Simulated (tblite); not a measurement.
Calculated harmonic vibrations of the isolated species, GFN2-xTB (tblite), most abundant isotopes, no scaling. This tight-binding method is rough: wavenumbers can miss measured ones by several per cent, in bad cases by 10 to 20. Modes of hydrogen on phosphorus can be 10 to 20 % off. One conformer each. Thermal functions are those of the rigid rotor and harmonic oscillator, without mixing of conformers.

Task: Order these by their ideal-gas entropy at 298.15 K and 1 bar, highest first (cal/(mol K)).
A. `COc1cc(C(=O)F)ccc1C` (C9H9FO2)
B. `CPCCCPC` (C5H14P2)
C. `FC1=CC[C@H](C(Cl)(Cl)Cl)C1` (C6H6Cl3F)
D. `C=C([O-])C(F)(F)CC` ([C5H7F2O]-)
E. `CPCCP(C)C` (C5H14P2)
F. `CC(=O)C(CN)CN` (C5H12N2O)
G. `ClCl` (Cl2)

Result: A (107.1), B (104.8), C (102.3), E (100.1), F (98.4), D (91.5), G (53.4).

```
                    SMILES  atoms  mass (u)  symmetry number  modes under 300 cm⁻¹  ZPE (kcal/mol)  S translation (cal/(mol K))  S rotation  S vibration      S    Cp
       COc1cc(C(=O)F)ccc1C     21    168.06                1                     9            98.8                         41.3        30.9         34.9  107.1  44.8
                   CPCCCPC     21    136.06                2                     9           109.6                         40.7        28.4         35.8  104.8  40.5
FC1=CC[C@H](C(Cl)(Cl)Cl)C1     16    201.95                1                     8            66.3                         41.8        31.0         29.5  102.3  38.8
                 CPCCP(C)C     21    136.06                1                    10           109.8                         40.7        28.9         30.5  100.1  41.8
             CC(=O)C(CN)CN     20    116.09                1                     7           108.1                         40.2        28.7         29.5   98.4  37.6
        C=C([O-])C(F)(F)CC     15    121.05                1                     6            68.6                         40.3        28.2         23.0   91.5  33.6
                      ClCl      2     69.94                2                     0             0.7                         38.7        14.1          0.6   53.4   8.2
```

Entropies and Cp are for 298.15 K and 1 bar.

Timing: 3 of the runs behind this (GFN2-xTB harmonic vibrations; inputs of 15 to 21 atoms) took 0.4 to 0.71 s of wall time each, on one thread of Arm Neoverse V1 or Arm Neoverse V2. The hosts were shared with other jobs.
